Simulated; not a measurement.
Values are calculated unless marked as measured or tabulated.
Ionisation ladder of curium, from Cm LXXXIX to Cm XCVI. Each ion is in the ground configuration listed by NIST, and IE = E(next ion) - E(this ion), with E = 0 for the bare nucleus. Level of theory: Dirac Kohn-Sham, exchange-only PBE, spin-unpolarised, spherical densities, finite nucleus; open shells fill j = l - 1/2 first; Fermi nuclear charge, rms radius 5.8153 fm (a radial shooting solver on a logarithmic mesh with Libxc functionals).

species,configuration,E (hartree),"IE, Delta-SCF (eV)",-e(HOMO) (eV),HOMO,"IE, NIST (eV)",kind,error (eV)
Cm LXXXIX,[He] 2s2 2p4,-18034.9951,28711,28484,2p3/2,28700,theory,+10.8
Cm XC,[He] 2s2 2p3,-16979.8931,29164,28938,2p3/2,29100,theory,+64.3
Cm XCI,[He] 2s2 2p2,-15908.1239,34761,34475,2p1/2,34600,theory,+161.1
Cm XCII,[He] 2s2 2p1,-14630.6764,35332,35047,2p1/2,35200,theory,+132.4
Cm XCIII,[He] 2s2,-13332.2363,36149,35928,2s1/2,36000,theory,+148.5
Cm XCIV,[He] 2s1,-12003.8026,36581,36367,2s1/2,36493,theory,+87.5
Cm XCV,[He],-10659.4936,144170,143249,1s1/2,143311,theory,+859.5
Cm XCVI,1s1,-5361.3263,145889,145077,1s1/2,145740,theory,+149.0

Reference values: NIST Atomic Spectra Database (exp. = measured, semi-emp. = semi-empirical, theory = theoretical value adopted there). Errors are taken from the NIST values before rounding. The ionisation energy per charge of the ion left behind rises most, in proportion, at Cm XCV ([He]), from 389.15 to 1517.6 eV. Spin polarisation and multiplet splitting are left out, so open shells lie too high by an amount that depends on their filling.

Beside tabulated values, note that spin-unpolarised runs miss the spin-polarisation part of the exchange energy of open shells.

Time and hardware: 8 timed runs behind this took 0.01 to 0.03 s of wall time each (median 0.03 s), on one thread (processor not recorded).
